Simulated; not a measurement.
Gas-phase electronic energies from the program, PBE0-D4/def2-TZVP geometries. CCSD(T)/CBS adds triple-zeta CCSD(T) − MP2 to the extrapolated MP2 energy (def2 sets, frozen cores). Functionals use def2-TZVPP. Each species was taken in one conformer, which may not be the lowest.

Consider the substitution at a C–C bond: `C=CCCCCCC` + `BN=CO` → `B/N=C\OCC` + `C=CCCCC`.

`C=CCCCCCC`:

Z-matrix (Å, degrees):
```
C
C 1 1.492
C 1 1.531 2 113.7
H 1 1.096 2 109.1 3 122.1
H 1 1.094 2 109.2 3 -121.9
C 2 1.326 1 124.8 3 114.3
H 2 1.089 1 116.6 3 -65.3
C 3 1.523 1 115.3 2 58.0
H 3 1.096 1 108.3 2 -179.6
H 3 1.095 1 108.5 2 -64.4
H 6 1.084 2 121.8 1 -179.6
H 6 1.086 2 121.3 1 0.7
C 8 1.520 3 114.5 1 59.6
H 8 1.096 3 109.8 1 -63.8
H 8 1.096 3 108.4 1 -178.7
C 13 1.520 8 113.1 3 175.7
H 13 1.098 8 109.4 3 53.7
H 13 1.096 8 110.1 3 -62.3
C 16 1.519 13 113.1 8 179.7
H 16 1.096 13 109.2 8 -58.0
H 16 1.096 13 109.1 8 57.4
H 19 1.094 16 111.1 13 59.7
H 19 1.094 16 111.1 13 -59.8
H 19 1.092 16 111.7 13 180.0
```

`BN=CO`:

Cartesian coordinates in Å:
```
B -1.516 -0.197 0.240
N -0.161 -0.070 0.228
C 1.072 0.038 0.256
O 1.849 0.360 -0.792
H -2.192 0.762 0.483
H -2.005 -1.264 -0.003
H 1.676 -0.121 1.149
H 1.278 0.492 -1.560
```

`B/N=C\OCC`:

Cartesian coordinates in Å:
```
B 0.733 0.755 -3.223
N 0.161 0.231 -2.109
C -0.322 -0.215 -1.062
O 0.150 0.116 0.151
C -0.518 -0.491 1.257
C 0.136 -0.001 2.520
H 1.639 0.170 -3.748
H 0.310 1.785 -3.670
H -1.167 -0.912 -1.052
H -1.580 -0.219 1.236
H -0.442 -1.581 1.174
H -0.351 -0.447 3.389
H 1.193 -0.274 2.537
H 0.059 1.084 2.598
```

`C=CCCCC`:

Cartesian coordinates in Å:
```
C 0.781 -1.692 -1.656
C -0.337 -1.449 -0.987
C -0.423 -1.135 0.469
C -1.093 0.212 0.747
C -0.371 1.412 0.148
C 1.030 1.623 0.697
H 0.774 -1.913 -2.717
H 1.748 -1.681 -1.162
H -1.285 -1.466 -1.526
H 0.578 -1.164 0.910
H -1.005 -1.917 0.970
H -1.180 0.344 1.831
H -2.118 0.181 0.359
H -0.320 1.297 -0.940
H -0.971 2.308 0.334
H 1.018 1.711 1.788
H 1.478 2.534 0.296
H 1.694 0.794 0.439
```

```tsv
species	B2PLYP energy (Eh)
`C=CCCCCCC`	-314.27633
`BN=CO`	-195.27295
`B/N=C\OCC`	-273.83577
`C=CCCCC`	-235.69967
```

Work out ΔE.

ΔE = (-273.83577) + (-235.69967) − (-314.27633) − (-195.27295) = 0.01384 Eh = +36.3 kJ/mol. CCSD(T)/CBS gives +43.6 kJ/mol.

Largest T1 diagnostic among the species: 0.015.

In def2-TZVPP, CCSD(T) changes the Hartree–Fock value by +8.9 kJ/mol (the triples alone add −0.0 kJ/mol) and MP2 changes it by +13.5 kJ/mol. From PBE to PBE0 (25 % exact exchange), in def2-TZVPP and without D4, ΔE moves by +3.7 kJ/mol.

Wall-clock times of runs on species here (8 to 24 atoms): PBE0-D4/def2-TZVPP single point (4 runs), 3.5 to 11 s each on 2 to 4 threads, plus one NVIDIA H100 GPU for 2 of the runs; PBE0-D4/def2-TZVP relaxation (4 runs), 18 s to 2.2 min each on 2 to 4 threads, plus one NVIDIA H100 GPU for 2 of the runs; CCSD(T)/def2-TZVPP single point (4 runs), 29 s to 9.7 min each on 2 to 4 threads, plus one NVIDIA H100 GPU for 2 of the runs; PBE0-D4/def2-TZVP vibrational analysis, 2 min on 2 threads. They ran on various AMD EPYC, Arm Neoverse and Intel Xeon processors. The hosts and some GPUs were shared with other jobs. The program was a development build.
